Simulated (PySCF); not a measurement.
Isomers of C2H7OSSi (doublet state), one GFN2-xTB conformer each. Single-point energies are computed at B3LYP/pcH-1 (PySCF, gas phase, no added dispersion term), electronic only. GFN2-xTB treats the open shell by occupation alone, and not every SCF solution was tested for stability.

```json
{"SMILES": "C[C](O)S[SiH3]", "GFN2-xTB relative energy (kJ/mol)": "48.5"}
{"SMILES": "[SiH3]O[CH]CS", "GFN2-xTB relative energy (kJ/mol)": "0.0"}
{"SMILES": "[SiH3]OC[CH]S", "GFN2-xTB relative energy (kJ/mol)": "8.9"}
{"SMILES": "[SiH2]OCCS", "GFN2-xTB relative energy (kJ/mol)": "15.5"}
```

Conformers: `[CH3:1][C:2]([OH:3])[S:4][SiH3:5]` (doublet state) with C1–C2–O3–H 11°, C1–C2–S4–Si5 -160°; `[SiH3:1][O:2][CH:3][CH2:4][SH:5]` (doublet state) with Si1–O2–C3–C4 -169°, O2–C3–C4–S5 88°, C3–C4–S5–H -59°; `[SiH3:1][O:2][CH2:3][CH:4][SH:5]` (doublet state) with Si1–O2–C3–C4 173°, O2–C3–C4–S5 30°, C3–C4–S5–H -21°; `[SiH2:1][O:2][CH2:3][CH2:4][SH:5]` (doublet state) with H–Si1–O2–C3 58° and -175°, Si1–O2–C3–C4 156°, O2–C3–C4–S5 -67°, C3–C4–S5–H 54°.

What does B3LYP/pcH-1 give for the same structures?

| SMILES | B3LYP/pcH-1 E (Eh) | B3LYP/pcH-1 (kJ/mol) | GFN2-xTB (kJ/mol) | point group |
| --- | --- | --- | --- | --- |
| [SiH2]OCCS | -843.32898 | 0.0 | 15.5 | C1 |
| [SiH3]O[CH]CS | -843.32431 | 12.3 | 0.0 | C1 |
| [SiH3]OC[CH]S | -843.32189 | 18.6 | 8.9 | C1 |
| C[C](O)S[SiH3] | -843.32057 | 22.1 | 48.5 | C1 |

GFN2-xTB puts [SiH3]O[CH]CS lowest instead; measured from each level's own lowest isomer, the values differ by up to 26.4 kJ/mol (C[C](O)S[SiH3]: 48.5 against 22.1). As drawn, the lowest has an S–H bond and an Si–O bond, which the highest lacks; the highest has an O–H bond, which the lowest lacks. Neighbours under 21 kJ/mol apart ([SiH2]OCCS and [SiH3]O[CH]CS; [SiH3]O[CH]CS and [SiH3]OC[CH]S; [SiH3]OC[CH]S and C[C](O)S[SiH3]) can change places with a better method, another conformer or zero-point energy.

Time and hardware: 4 timed runs behind this (inputs of 12 atoms) took 32 to 40 s of wall time each, on one thread of Arm Neoverse V1 or Arm Neoverse V2. The hosts were shared with other jobs, which can slow a run.
